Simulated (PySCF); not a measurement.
Vertical excitations of a molecule C3H6BFO2 from TDA-PBE/def2-SVPD run with PySCF, as energy in eV (oscillator strength): 6.18 (0.005), 6.58 (0.009), 6.81 (0.020), 7.07 (0.005), 7.14 (0.001), 7.18 (0.030), 7.26 (0.040), 7.45 (0.002), 7.55 (0.023), 7.72 (0.063). Lowest triplet (TDA): 6.11 eV. Geometry: B3LYP-D3(BJ)/def2-SVP. One conformer was computed; it need not be the lowest.

Task: Which structure fits?
(A) C/C=C(\F)B(O)O
(B) COB1OC[C@H]1F
(C) OB(O)[C@@H]1C[C@@H]1F
(D) C=C(F)B(O)OC

Result: C, OB(O)[C@@H]1C[C@@H]1F
